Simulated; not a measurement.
All-electron atom: Mo6+ in [Kr] (the NIST ground configuration).

Method: scalar-relativistic Kohn-Sham, PBE, spin-unpolarised, spherical densities, point nucleus; computed with a radial shooting solver on a logarithmic mesh with Libxc functionals.

Energy parts (hartree):
| part | energy |
|---|---|
| total | -4040.88210 |
| kinetic | 4166.99323 |
| electron-nucleus | -9625.08696 |
| Hartree | 1538.01230 |
| exchange-correlation | -120.80067 |

Orbitals (lengths in bohr, moments of r in powers of bohr):
orbital  occ.  eigenvalue (hartree)     <r^2>
1s          2             -731.6324  0.001669
2s          2             -106.0850   0.02785
2p          6             -95.17381   0.02192
3s          2             -20.65855    0.2103
3p          6             -17.08285    0.2151
3d         10             -11.27289    0.2060
4s          2              -5.31728     1.276
4p          6              -4.30593     1.507

The highest occupied level is 4p at -117.17 eV. Summed over all electrons, <r^2> = 15.55 bohr^2, which gives a Langevin (diamagnetic) susceptibility term of -12.3 x 10^-6 cm^3/mol.

Cost: the calculation behind this took 0.09 s (wall time) on one thread (processor not recorded).
